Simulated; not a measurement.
The gradient vanishes at this geometry of MoH3 (point group C3v).

```xyz
4

Mo    -0.0074     0.0027     0.3302
H      1.6344    -0.0034    -0.0702
H     -0.8121     1.4135    -0.1367
H     -0.8149    -1.4128    -0.1232
```
Charge 0, spin multiplicity 2.

Question: Is this stationary point a minimum or a saddle point for r2SCAN/def2-TZVP with def2 ECPs, unrestricted? Give the evidence from the Hessian.

Answer: Minimum. Harmonic wavenumbers (cm⁻¹): 436, 755, 763, 1901, 1907, 1927. At this level the state lies 78.3 kJ/mol above the end found at multiplicity 4. <S²> is 1.76 against 0.75 for a pure state, so the energy is that of a mixture of spin states. Spin–orbit coupling is left out, which matters for heavy atoms.
